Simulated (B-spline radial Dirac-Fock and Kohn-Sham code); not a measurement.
# Dipole and non-dipole photoemission parameters of Ac 4f7/2

System: atomic actinium, [Rn] 6d1 7s2; threshold 319.0 eV (tabulated edge). Method: Dirac-Hartree-Slater photoionisation with a Latter tail; cross sections with all multipoles, angular parameters from the dipole term and its interference with E2. Computed with an atomic code on a B-spline grid.

The run's input, task.json:

```json
{"items": [{
  "Z": 89,
  "q": 0,
  "cfg": [[1, 0, 2], [2, 0, 2], [2, 1, 6], [3, 0, 2], [3, 1, 6], [3, 2, 10], [4, 0, 2], [4, 1, 6], [4, 2, 10], [4, 3, 14], [5, 0, 2], [5, 1, 6], [5, 2, 10], [6, 0, 2], [6, 1, 6], [6, 2, 1], [7, 0, 2]],
  "A": 227,
  "rrms": 5.6697,
  "do": "xps",
  "hv": [60, 90.2, 150.0, 165.0, 183.0, 200, 232.0, 301.0, 397.0, 800, 887.0, 1486.9, 2430.0, 2740.0, 2940.0, 2984.4, 3010.0, 3440.0, 4000, 4650.0, 4800.0, 5360.0, 5414.7, 5800.0, 8660.0, 9380.0, 9870.0, 11800.0, 12000, 13500.0],
  "edges": {"K": 106755.0, "L1": 19840.0, "L2": 19083.0, "L3": 15871.0, "M1": 5002.0, "M2": 4656.0, "M3": 3909.0, "M4": 3370.0, "M5": 3219.0, "N1": 1269.0, "N2": 1080.0, "N3": 890.0, "N4": 675.0, "N5": 639.0, "N6": 319.0, "N7": 319.0, "O1": 272.0, "O2": 215.0, "O3": 167.0, "O4": 80.0, "O5": 80.0}
}]}
```

Command: `python xray2_run.py task.json out`

For linearly polarised light dσ/dΩ = σ/(4π) [1 + β P₂(cos θ) + (δ + γ cos²θ) sin θ cos φ], with θ from the polarisation vector and φ the angle between the beam and the projection of the electron momentum on the plane normal to the polarisation.

```
hν (eV)  σ (kb)      β       γ      δ
    397    1300  0.946   0.013  0.002
    800    1390  0.625  -0.034  0.022
    887    1120  0.702  -0.029  0.028
 1486.9       ?      ?       ?      ?
   2430    68.5  1.059   0.348  0.105
   2740    46.2  1.059   0.436  0.119
   2940    36.5  1.056   0.491  0.127
 2984.4    34.7  1.055   0.503  0.129
   3010    33.7  1.054   0.510  0.130
   3440    21.3  1.041   0.621  0.147
   4000    12.5  1.017   0.755  0.170
   4650    7.26  0.987   0.893  0.196
   4800    6.46  0.980   0.923  0.202
   5360    4.28  0.953   1.026  0.224
 5414.7    4.12  0.951   1.035  0.227
   5800    3.18  0.932   1.100  0.242
   8660   0.660  0.815   1.467  0.352
   9380   0.477  0.790   1.536  0.378
   9870   0.388  0.774   1.579  0.396
  11800   0.185  0.718   1.725  0.465
  12000   0.173  0.713   1.738  0.472
  13500   0.105  0.676   1.829  0.524
```

Problem. Give the values at Al Kα (taken as 1486.9 eV).

Solution. σ = 304 kb, β = 0.973, γ = 0.081, δ = 0.062.
